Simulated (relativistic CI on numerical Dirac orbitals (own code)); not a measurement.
Computed by Dirac-Coulomb-Breit CI, orbitals from a KLI potential per configuration, a model potential for QED, unscaled Slater integrals (own radial code, finite nucleus).

The strongest absorption lines from the ground level of an ion, among the configurations computed and to levels below about 533 eV (vacuum wavelength in Å, gf): 27.040 (1.6), 27.242 (1.6), 39.606 (1.2), 40.212 (11), 42.059 (4.6), 47.251 (2.3), 48.181 (2.4), 49.069 (2).

Problem. Which ion is it?
A. Ts⁴⁷⁺
B. Mt³⁹⁺
C. Ts⁴⁵⁺
D. Ts⁴⁹⁺

Solution. A. Ts⁴⁷⁺ has 70 electrons and the ground level 5s²5p⁶5d² ³F2; the strongest line goes to 5s²5p⁶5d5f ³G°3. The pattern of lines fixes the number of electrons, and along that sequence the line energies rise steadily with the charge (about as its square where n changes within one kind of shell, about linearly where n is kept but much faster in heavy ions where fine structure, which grows about as Z⁴, sets the gap, and irregularly where shells cross), which fixes Z. Configurations outside the model, such as inner-shell arrays, can give stronger lines. At this charge energies of transitions that change n are usually good to better than 1 %, and those within a shell (Δn = 0) to a few per cent.

LS names give the leading component of a level, which can be under half, so a name can repeat, a term be missing and a line seem to break the LS rules.

The calculation behind this needed 1.8 s on one thread of Arm Neoverse V2. The host was shared with other jobs.
